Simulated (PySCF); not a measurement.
# Structure elucidation problem

An unknown has the formula C₄H₁₁NO₃Si₂. Its calculated NMR data are:

1H NMR (300 MHz, computed): δ 8.16 (s, 1H), 5.21 (s, 3H), 5.08 (s, 1H), 4.53 (m, 1H), 4.25 (m, 1H), 3.58 (m, 1H), 3.41 (m, 1H), 1.72 (m, 1H), 1.68 (m, 1H).

13C{1H} NMR (computed): δ 170.5 (CH), 67.5 (CH2), 44.7 (CH2), 34.6 (CH2).

- shielding tensors at PBE0/pcSseg-1 (GIAO)
- GFN2-xTB structure
- run in PySCF
- isolated molecule, single conformer, equivalent nuclei averaged, no relativistic terms

Referencing at the same level of theory: 1H (31.72 ppm) and 13C (186.93 ppm) against TMS.

Task: Which of these isomers gave the spectra?
A. NC(=O)CCOC(=O)[SiH2][SiH3]
B. CN[SiH2]OC(=O)/C=C/O[SiH3]
C. C=N[SiH2][Si@H](OC)C(=O)OC
D. CO[SiH2][Si](C#N)(OC)OC
E. O=CN1CCCO[Si@@H]1O[SiH3]
F. N[Si@@]1(O[SiH3])CCOC(=O)C1

Result: E. 

- The formula gives 2 degrees of unsaturation (1 ring in the answer).
- 4 carbon signals for 4 carbons: no two carbons are equivalent.
- Carbon types of the structure: 1 × CH, 3 × CH2, leaving 4 H on heteroatoms.
- δC 170.5: amide carbonyl carbon; lone-pair donation from the attached heteroatom keeps it upfield of a ketone carbonyl.
- δC 67.5: sp3 CH2 bonded to O; deshielded by the electronegative neighbour.
- δC 44.7: sp3 CH2 bonded to N; pulled downfield by the heteroatom.
- δC 34.6: sp3 CH2 in a ring; saturated and bonded to C and H only.
- δH 4.53, 4.25: hydrogen on an sp3 CH2 bonded to O; its carbon carries O, which withdraws density.

The others: N[Si@@]1(O[SiH3])CCOC(=O)C1 would give 7 signals for carbon-bound and other non-exchanging H, not 9; C=N[SiH2][Si@H](OC)C(=O)OC would give 7 signals for carbon-bound and other non-exchanging H, not 9; CO[SiH2][Si](C#N)(OC)OC would give 3 carbon signals, not 4; CN[SiH2]OC(=O)/C=C/O[SiH3] would give 5 signals for carbon-bound and other non-exchanging H, not 9; NC(=O)CCOC(=O)[SiH2][SiH3] would give 4 signals for carbon-bound and other non-exchanging H, not 9.

Shifts are as computed. Against solution values, carbons near 30 ppm lie about +3 ppm off and those near 130 ppm about +5 ppm. Of 1309 compounds with measured shifts, 239 miss one by over three times the rms of a fit or turn the order of signals round; such compounds aren't used in these exercises. Multiplicities follow the n + 1 count of equivalent neighbours, as no J values were calculated; m marks all less simple cases, F and P coupling included.

Time and hardware: 6 timed runs behind this (PBE0/pcSseg-1 NMR shielding; inputs of 21 atoms) took 52 to 81 s of wall time each (median 55 s), on one thread of Arm Neoverse V2. The hosts were shared with other jobs.
